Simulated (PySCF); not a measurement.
**Continuum solvent and chemical shifts**

Atom-mapped SMILES (the numbers label the heavy atoms): `[F:1]/[CH:2]=[C:3]1/[CH2:4][C@@H:5]1[B:6]([F:7])[F:8]`. Each H is labelled by its parent atom. Ha(C4) is cis to B6 on the ring; Hb(C4) is trans to B6 on the ring.

GIAO PBE0/pcSseg-1 in PySCF 2.14.0 with density-fitted response routines on one PBE0-D3(BJ)/def2-SVP conformer, non-relativistic, equivalent nuclei averaged. Solvents enter as an IEF-PCM continuum (cyclohexane with ε = 2.0, chloroform with ε = 4.7) around the gas-phase geometry. Shifts are referred to CFCl3, TMS, BF3·OEt2 computed in the same medium.

In cyclohexane, δ in ppm: F7/F8 -75.3, F1 -126.9, C2 149.8, C3 109.0, C4 9.9, C5 3.0, B6 27.8, H(C2) 7.32, Hb(C4) 1.73, Ha(C4) 1.69, H(C5) 1.07. Dipole moment 2.89 D.

**Question.** How does each δ change in the more polar medium?

**Answer.** 
| atoms | environment | Δδ, chloroform |
| --- | --- | --- |
| F7/F8 | fluorine bonded to B | -0.7 |
| F1 | vinylic fluorine | -2.1 |
| C2 | alkene CH | +0.3 |
| C3 | fully substituted alkene carbon | +0.7 |
| C4 | three-membered-ring carbon | +0.4 |
| C5 | three-membered-ring carbon | +0.3 |
| B6 | boron bonded to C, 2 F | +0.3 |
| H(C2) | hydrogen on an alkene CH | +0.07 |
| Hb(C4) | hydrogen on a three-membered-ring carbon | +0.10 |
| Ha(C4) | hydrogen on a three-membered-ring carbon | +0.05 |
| H(C5) | hydrogen on a three-membered-ring carbon | +0.07 |

Changes are relative to cyclohexane. The dipole moment becomes 3.07 D in chloroform.

**Question.** Which nuclei move most (in ppm), and what does the model miss?

**Answer.** F1 (vinylic fluorine, -2.1 ppm) in chloroform. A continuum only polarises the solute; specific hydrogen bonds, the anisotropy of aromatic solvents and changes of geometry or conformer are outside it.

Time and hardware: of two timed runs behind this (PBE0/pcSseg-1 NMR shielding; inputs of 12 atoms), the shorter took 29 s of wall time and the longer 34 s, on one thread (processor not recorded).
